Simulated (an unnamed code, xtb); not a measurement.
C4H7FO2: 7 structures ranked

7 gas-phase structures of C4H7FO2, from a drawn sample of its isomers (lower ones may exist). Each was relaxed with GFN2-xTB; where two conformers were screened, the lower at r2SCAN-D4/def2-SVP is listed:

A. `COC(=O)CCF`, a singlet
B. `O=CC[C@H](F)CO`, a singlet
C. `C[C@@H]1OCO[C@H]1F`, a singlet
D. `FCC1OCCO1`, a singlet
E. `OCC[C@@H]1O[C@H]1F`, a singlet
F. `CC[C@H](F)OC=O`, a singlet
G. `CC(C)(F)OC=O`, a singlet

Task: Which do you expect lowest at r2SCAN-D4/def2-SVP, and how would the others follow?

Result: Calculated order at r2SCAN-D4/def2-SVP: G (0.0), F (4.7), A (8.7), C (19.2), B (26.4), D (32.3), E (44.6) kcal/mol.

Energies above the lowest of each column, in kcal/mol; the last columns are at B3LYP-D3(BJ)/def2-SVP geometries and were run for some of them only (a dash: not run or not comparable):

```csv
structure,GFN2-xTB,HF/STO-3G,r2SCAN-D4/def2-SVP,B3LYP-D3(BJ)/def2-SVP,CCSD(T)/def2-SVP + ΔMP2/def2-TZVPP
G,0.1,21.5,0.0,0.0,0.0
F,3.8,22.1,4.7,3.6,3.2
A,2.3,24.9,8.7,7.5,7.0
C,0.0,0.0,19.2,19.4,–
B,25.4,46.5,26.4,–,–
D,9.3,8.1,32.3,–,–
E,26.4,49.2,44.6,–,–
```

CCSD(T)/def2-SVP + ΔMP2/def2-TZVPP puts G lowest of those it was run on; HF/STO-3G picks C. Some further structures that were screened fall inside this span and aren't listed. Flexible structures stand in one conformer each, not always the lowest. Frequencies (GFN2-xTB) were run for A, F, G alone. ΔMP2 is the change of the MP2 energy from the smaller to the larger basis.

Over these structures GFN2-xTB departs from r2SCAN-D4/def2-SVP by 8.8 kcal/mol on average once a common shift is removed. The r2SCAN-D4/def2-SVP energy: about 1.7 s on a shared host (unnamed code, xtb 6.7.1).

Hardware for the timed runs behind this: 4 threads of Arm Neoverse V1. The machines were shared, and the unnamed code was a development build.
